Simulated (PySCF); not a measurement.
I3Si, charge +1, singlet, at a GFN2-xTB geometry (a state made from the parent by changing its charge) (core potentials on I); PySCF with DF-CAMB3LYP/def2-SVP.

Input for PySCF:
```python
from pyscf import gto, scf, dft

mol = gto.Mole()
mol.atom = '''
    I    -1.99594826   -1.35889980    0.00189587
    Si    0.00000000    0.00000000   -0.00000000
    I     2.17379142   -1.04770570   -0.08582139
    I    -0.17784317    2.40660550    0.08392551
'''
mol.basis = 'def2-svp'
mol.ecp = {'I': 'def2-svp'}
mol.charge = 1
mol.verbose = 4
mol.build()

mf = dft.RKS(mol)
mf.xc = 'camb3lyp'
mf = mf.density_fit(auxbasis='def2-universal-jkfit')
mf.kernel()
```

Task: Predict the main parts of the log of this PySCF run.

Result: 
```
PySCF version 2.14.0

[INPUT] verbose = 4
[INPUT] num. atoms = 4
[INPUT] num. electrons = 88
[INPUT] charge = 1
[INPUT] spin (= nelec alpha-beta = 2S) = 0
[INPUT] symmetry False subgroup None
[INPUT] Mole.unit = angstrom
[INPUT] Symbol           X                Y                Z      unit          X                Y                Z       unit  Magmom
[INPUT]  1 I     -1.995948260000  -1.358899800000   0.001895870000 AA   -3.771795570202  -2.567948452726   0.003582675068 Bohr   0.0
[INPUT]  2 Si     0.000000000000   0.000000000000   0.000000000000 AA    0.000000000000   0.000000000000   0.000000000000 Bohr   0.0
[INPUT]  3 I      2.173791420000  -1.047705700000  -0.085821390000 AA    4.107870435729  -1.979876832146  -0.162178922729 Bohr   0.0
[INPUT]  4 I     -0.177843170000   2.406605500000   0.083925510000 AA   -0.336074884424   4.547825284872   0.158596228764 Bohr   0.0

nuclear repulsion = 467.354744470167
number of shells = 38
number of NR pGTOs = 219
number of NR cGTOs = 96
basis = def2-svp
ecp = {'I': 'def2-svp'}

******** <class 'pyscf.df.df_jk.DFRKS'> ********
method = DFRKS
initial guess = minao
damping factor = 0
level_shift factor = 0
DIIS = <class 'pyscf.scf.diis.CDIIS'>
diis_start_cycle = 1
diis_space = 8
diis_damp = 0
SCF conv_tol = 1e-09
SCF conv_tol_grad = None
SCF max_cycles = 50
direct_scf = False
XC library pyscf.dft.libxc version 7.1.2
    S. Lehtola, C. Steigemann, M. J. T. Oliveira, and M. A. L. Marques,  SoftwareX 7, 1–5 (2018)
XC functionals = camb3lyp
    T. Yanai, D. P. Tew, and N. C. Handy,  Chem. Phys. Lett. 393, 51 (2004)
radial grids:
    Treutler-Ahlrichs [JCP 102, 346 (1995); DOI:10.1063/1.469408] (M4) radial grids

becke partition: Becke, JCP 88, 2547 (1988); DOI:10.1063/1.454033
pruning grids: <function nwchem_prune>
grids dens level: 3
symmetrized grids: False
atomic radii adjust function: <function treutler_atomic_radii_adjust>
small_rho_cutoff = 0
Set gradient conv threshold to 3.16228e-05
Initial guess from minao.
tot grids = 85056
******** <class 'pyscf.df.df.DF'> ********
auxbasis = def2-universal-jkfit
Create RSH-DF object <pyscf.df.df.DF object> for omega=0.33
******** <class 'pyscf.df.df.DF'> ********
auxbasis = auxmol.basis = def2-universal-jkfit
init E= -1088.17868717523
  HOMO = -1.66923061871625  LUMO = -1.38444703440071  gap/eV = 7.74936
cycle= 1 E= -1178.81962563028  delta_E= -90.6  |g|= 4.63  |ddm|= 14.1
  HOMO = -0.263845439075412  LUMO = -0.241602047379086  gap/eV = 0.60527
cycle= 2 E= -1179.19559063618  delta_E= -0.376  |g|= 3.66  |ddm|= 11.1
  HOMO = -0.440049516318999  LUMO = -0.126450136046665  gap/eV = 8.53347
cycle= 3 E= -1181.73101119604  delta_E= -2.54  |g|= 1.18  |ddm|= 5.44
  HOMO = -0.513715580019794  LUMO = -0.331572896359145  gap/eV = 4.95635
cycle= 4 E= -1182.25310948561  delta_E= -0.522  |g|= 0.394  |ddm|= 2.12
  HOMO = -0.502922826186682  LUMO = -0.272642555044739  gap/eV = 6.26625
cycle= 5 E= -1182.30763948192  delta_E= -0.0545  |g|= 0.0365  |ddm|= 0.483
  HOMO = -0.505506076192229  LUMO = -0.266353418937761  gap/eV = 6.50768
cycle= 6 E= -1182.30814406109  delta_E= -0.000505  |g|= 0.00448  |ddm|= 0.0686
  HOMO = -0.504952151893177  LUMO = -0.266366279829281  gap/eV = 6.49225
cycle= 7 E= -1182.30815676042  delta_E= -1.27e-05  |g|= 0.00188  |ddm|= 0.0123
  HOMO = -0.505029667351081  LUMO = -0.266643772280484  gap/eV = 6.48681
cycle= 8 E= -1182.30815886835  delta_E= -2.11e-06  |g|= 0.000151  |ddm|= 0.00507
  HOMO = -0.505017430507052  LUMO = -0.266613950178942  gap/eV = 6.48729
cycle= 9 E= -1182.30815889781  delta_E= -2.95e-08  |g|= 1.97e-05  |ddm|= 0.000729
  HOMO = -0.505015863222734  LUMO = -0.266611640363386  gap/eV = 6.48731
cycle= 10 E= -1182.30815889832  delta_E= -5.14e-10  |g|= 3.91e-06  |ddm|= 8.07e-05
  HOMO = -0.505015424503591  LUMO = -0.266610867816838  gap/eV = 6.48732
Extra cycle  E= -1182.30815889834  delta_E= -1.61e-11  |g|= 2.73e-06  |ddm|= 1.47e-05
converged SCF energy = -1182.30815889834
```
